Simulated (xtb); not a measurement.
H$_{7}$OSi$_{2}$ (SMILES [SiH3][OH+][SiH3]), charge +1, singlet, geometry from GFN2-xTB, atoms displaced at random by about 0.06 Å a coordinate; xtb with GFN2-xTB.

This input is right and runs as meant.

xtb was given this input:
```
$ xtb mol.xyz --gfn 2 --chrg 1 --uhf 0 --ohess --json

# file mol.xyz
10

Si     1.60383022    -0.41464631     0.51314138
O     -0.07663684    -0.19228716    -0.44793133
Si    -1.71131851     0.44179538    -0.16981129
H      2.53963896    -0.38310547    -0.63380528
H      1.57613053     0.81486008     1.17797491
H      1.40732729    -1.56794780     1.22368728
H      0.09050529    -0.75458176    -1.37069020
H     -2.27686573    -0.71481282     0.52113671
H     -2.18926672     0.67466086    -1.41776917
H     -1.24771628     1.57922505     0.73233656
```

It converges to -10.74643 Eh.

Edit:
```diff
-$ xtb mol.xyz --gfn 2 --chrg 1 --uhf 0 --ohess --json
+$ xtb mol.xyz --gfn 3 --chrg 1 --uhf 0 --ohess --json
```

Problem. What does the program do after this edit?

Solution. --gfn 3 names no method. The program accepts it and gives the same energy as the correct input, -10.74643 Eh, so here the slip does no harm.

Edit:
```diff
-$ xtb mol.xyz --gfn 2 --chrg 1 --uhf 0 --ohess --json
+$ xtb mol.xyz --gfn 2 --chrg 1 --uhf 0 --ohess --optimise --json
```

Problem. What does the program do after this edit?

Solution. An option is misspelt. The program ignores the option; the run is otherwise unchanged.

Edit:
```diff
-$ xtb mol.xyz --gfn 2 --chrg 1 --uhf 0 --ohess --json
+$ xtb mol.xyz --gfn 2 --chrg 1 --uhf 0 --hess --json
```

Problem. What happens when this is run?

Solution. --hess was run on a geometry that wasn't optimised. The run ends without an error, but with the wrong result: -10.72154 Eh against -10.74643 Eh for the correct input (15.62 kcal/mol). Signs: gap 4.56 eV in place of 5.17 eV; gradient norm 0.153 Eh/bohr in place of 0.000 Eh/bohr.
